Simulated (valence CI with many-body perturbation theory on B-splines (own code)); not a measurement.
# E1 line list for Mc84+

Calculated by configuration interaction combined with many-body perturbation theory (CI+MBPT): three valence electrons over a frozen Dirac-Fock core [Ar] 3d10, a basis of 11 s, 11 p, 9 d, 7 f, 5 g, 2 h, 1 i functions for each j, with the one-electron correlation potential Σ1, the two-electron term Σ2, the three-electron term Σ3, Breit, model QED; selected CI, second order for the rest (own B-spline code, finite nucleus).

No measured spectrum was set against this ion. As an estimate, large intervals hold to a few tenths of a per cent, small ones and those within an open d or f shell to about a per cent. The start configuration was taken from a lighter ion of the sequence.

Lines 101 to 150 of 259 in falling wavelength, among levels below 3219.2 eV, chosen from the strongest by gf and those to the six lowest levels. Wavelengths and rates use the calculated energies. Electric multipoles are in the length gauge, E1 and E2 with the static RPA response of the core. Weak lines are less certain than strong ones. Lines between different terms over intervals too small for the method are left out, as are lines whose strength nearly cancels. The highest levels of a list are the least certain.

Levels are named by their leading jj configuration (3d3/2^4 stands for four electrons in 3d with j = 3/2), which in mixed levels can hold well under half, so a name can repeat and another be missing. Letters in brackets count levels of one name in rising energy.

| λ vac (Å) | Upper | Lower | A (s⁻¹) | log gf | Branch % |
| --- | --- | --- | --- | --- | --- |
| 23.78 | (4s 4p3/2 4d5/2) J=3/2 [a] | (4s 4p3/2^2) J=5/2 | 4.10e+11 | -0.86 | 5.1 |
| 23.70 | (4p1/2^2 4f5/2) J=5/2 | (4p1/2^2 4d3/2) J=3/2 | 1.83e+12 | -0.03 | 82.7 |
| 23.67 | (4s 4p1/2 4d5/2) J=5/2 [b] | (4s 4p1/2 4p3/2) J=5/2 | 4.61e+11 | -0.63 | 17.7 |
| 23.66 | (4s 4p1/2 4f5/2) J=7/2 | (4s 4p1/2 4d3/2) J=5/2 | 1.70e+12 | 0.06 | 94.7 |
| 23.57 | (4s 4p1/2 4f5/2) J=5/2 [a] | (4s 4p1/2 4d3/2) J=3/2 [a] | 1.76e+12 | -0.05 | 91.1 |
| 23.56 | (4s 4p1/2 4d5/2) J=3/2 | (4s 4p1/2 4p3/2) J=5/2 | 5.15e+10 | -1.77 | 1.3 |
| 23.30 | (4s 4p3/2 4d5/2) J=7/2 [b] | (4s 4p3/2^2) J=5/2 | 2.05e+12 | 0.12 | 4.6 |
| 23.26 | (4s 4p1/2 4f5/2) J=5/2 [b] | (4s 4p1/2 4d3/2) J=5/2 | 3.37e+11 | -0.79 | 18.3 |
| 22.93 | (4s 4p1/2 4d5/2) J=5/2 [b] | (4s 4p1/2 4p3/2) J=3/2 [a] | 1.48e+10 | -2.16 | 0.6 |
| 22.82 | (4s 4p1/2 4d5/2) J=3/2 | (4s 4p1/2 4p3/2) J=3/2 [a] | 1.96e+11 | -1.21 | 4.9 |
| 20.48 | (4s^2 4f5/2) J=5/2 | (4s 4p1/2 4p3/2) J=3/2 [b] | 7.87e+10 | -1.53 | 4.5 |
| 19.83 | (4s^2 4f5/2) J=5/2 | (4s 4p1/2 4p3/2) J=5/2 | 2.66e+08 | -4.03 | 0.0 |
| 19.31 | (4s^2 4f5/2) J=5/2 | (4s 4p1/2 4p3/2) J=3/2 [a] | 2.94e+09 | -3.01 | 0.2 |
| 17.97 | (4s^2 4f7/2) J=7/2 | (4s 4p1/2 4p3/2) J=5/2 | 3.39e+09 | -2.88 | 0.4 |
| 16.68 | (4p1/2^2 4d3/2) J=3/2 | (4s^2 4p3/2) J=3/2 | 1.01e+08 | -4.77 | 0.0 |
| 13.55 | (4s^2 4p3/2) J=3/2 | (4s 4p1/2^2) J=1/2 | 1.02e+10 | -2.95 | 54.0 |
| 13.01 | (4p1/2^2 4d5/2) J=5/2 | (4s^2 4p3/2) J=3/2 | 1.77e+07 | -5.57 | 0.0 |
| 12.15 | (4s 4p1/2 4f5/2) J=5/2 [a] | (4s^2 4p3/2) J=3/2 | 2.28e+08 | -4.52 | 0.0 |
| 11.93 | (4p1/2^2 4f5/2) J=5/2 | (4s 4p1/2 4p3/2) J=3/2 [b] | 3.96e+09 | -3.30 | 0.2 |
| 11.87 | (4s 4p1/2 4f5/2) J=5/2 [b] | (4s^2 4p3/2) J=3/2 | 2.02e+09 | -3.59 | 0.1 |
| 11.87 | (4s 4p1/2 4f5/2) J=3/2 | (4s^2 4p3/2) J=3/2 | 1.87e+10 | -2.80 | 0.9 |
| 11.70 | (4p1/2^2 4f5/2) J=5/2 | (4s 4p1/2 4p3/2) J=5/2 | 8.87e+09 | -2.96 | 0.4 |
| 11.52 | (4p1/2^2 4f5/2) J=5/2 | (4s 4p1/2 4p3/2) J=3/2 [a] | 8.38e+07 | -5.00 | 0.0 |
| 11.16 | (4s 4p1/2 4f7/2) J=5/2 | (4s^2 4p3/2) J=3/2 | 2.38e+09 | -3.58 | 0.2 |
| 10.99 | (4p1/2^2 4f7/2) J=7/2 | (4s 4p1/2 4p3/2) J=5/2 | 8.73e+08 | -3.90 | 0.1 |
| 9.371 | (4s 4p1/2 4p3/2) J=3/2 [a] | (4s^2 4p1/2) J=1/2 | 6.51e+11 | -1.47 | 97.8 |
| 9.356 | (4p1/2 4p3/2 4d5/2) J=7/2 | (4s 4p1/2 4d5/2) J=5/2 [b] | 2.30e+12 | -0.62 | 6.9 |
| 9.345 | (4s 4p3/2 4d5/2) J=5/2 [a] | (4s^2 4d5/2) J=5/2 | 7.66e+12 | -0.22 | 76.5 |
| 9.310 | (4s 4p3/2^2) J=5/2 | (4s^2 4p3/2) J=3/2 | 1.20e+13 | -0.03 | 99.6 |
| 9.289 | (4p1/2 4p3/2 4d5/2) J=3/2 | (4s 4p1/2 4d5/2) J=3/2 | 1.86e+13 | -0.02 | 59.3 |
| 9.284 | (4s 4p3/2 4d5/2) J=7/2 [a] | (4s^2 4d5/2) J=5/2 | 4.24e+12 | -0.36 | 58.0 |
| 9.283 | (4p1/2 4p3/2 4d5/2) J=7/2 | (4s 4p1/2 4d5/2) J=7/2 | 2.00e+12 | -0.68 | 6.0 |
| 9.270 | (4p1/2 4p3/2^2) J=3/2 | (4s 4p1/2 4p3/2) J=1/2 | 2.50e+13 | 0.11 | 38.1 |
| 9.263 | (4s 4p3/2 4d5/2) J=3/2 [a] | (4s^2 4d5/2) J=5/2 | 5.03e+12 | -0.59 | 62.1 |
| 9.255 | (4p1/2 4p3/2 4d5/2) J=5/2 [a] | (4s 4p1/2 4d5/2) J=5/2 [b] | 1.83e+13 | 0.15 | 61.9 |
| 9.248 | (4p1/2 4p3/2^2) J=3/2 | (4s 4p1/2 4p3/2) J=3/2 [b] | 3.53e+12 | -0.74 | 5.4 |
| 9.246 | (4p1/2 4p3/2 4d5/2) J=9/2 | (4s 4p1/2 4d5/2) J=7/2 | 2.19e+13 | 0.45 | 99.2 |
| 9.230 | (4p1/2 4p3/2^2) J=5/2 | (4s 4p1/2 4p3/2) J=3/2 [b] | 2.47e+13 | 0.28 | 53.8 |
| 9.224 | (4p1/2 4p3/2 4d3/2) J=5/2 [a] | (4s 4p1/2 4d3/2) J=5/2 | 1.14e+13 | -0.06 | 43.3 |
| 9.193 | (4p1/2 4p3/2 4d3/2) J=3/2 [a] | (4s 4p1/2 4d3/2) J=5/2 | 7.30e+12 | -0.43 | 20.5 |
| 9.190 | (4s 4p3/2 4d5/2) J=7/2 [b] | (4s^2 4d5/2) J=5/2 | 4.23e+13 | 0.63 | 95.0 |
| 9.186 | (4p1/2 4p3/2 4d5/2) J=7/2 | (4s 4p1/2 4d5/2) J=5/2 [a] | 2.91e+13 | 0.47 | 86.6 |
| 9.184 | (4p1/2 4p3/2 4d5/2) J=5/2 [a] | (4s 4p1/2 4d5/2) J=7/2 | 6.30e+12 | -0.32 | 21.3 |
| 9.175 | (4p1/2 4p3/2 4d3/2) J=3/2 [b] | (4s 4p1/2 4d3/2) J=3/2 [b] | 8.33e+12 | -0.38 | 10.0 |
| 9.166 | (4p1/2 4p3/2 4d3/2) J=5/2 [b] | (4s 4p1/2 4d3/2) J=3/2 [b] | 3.39e+13 | 0.41 | 43.5 |
| 9.164 | (4p1/2 4p3/2 4d5/2) J=5/2 [b] | (4s 4p1/2 4d5/2) J=3/2 | 1.16e+13 | -0.06 | 33.8 |
| 9.157 | (4s 4p3/2 4d3/2) J=3/2 [b] | (4s^2 4d3/2) J=3/2 | 3.33e+13 | 0.22 | 37.0 |
| 9.149 | (4p1/2 4p3/2^2) J=1/2 | (4s 4p1/2 4p3/2) J=1/2 | 1.25e+13 | -0.50 | 23.4 |
| 9.141 | (4p1/2 4p3/2 4d3/2) J=7/2 | (4s 4p1/2 4d3/2) J=5/2 | 3.46e+13 | 0.54 | 98.9 |
| 9.140 | (4p1/2 4p3/2 4d3/2) J=3/2 [b] | (4s 4p1/2 4d3/2) J=1/2 | 1.19e+13 | -0.23 | 14.2 |

(1) How does gf follow from A for the line at 9.141 Å?

## Answers

(1) gf = 1.4992 × (2J+1)_upper × A / σ², with σ = 10940213 cm⁻¹ and 2J+1 = 8: gf = 3.46.

Cost: the calculation behind this needed 5.2 min on one thread of AMD EPYC 7R43 (Zen 3). The host was shared with other jobs, which can slow a run.
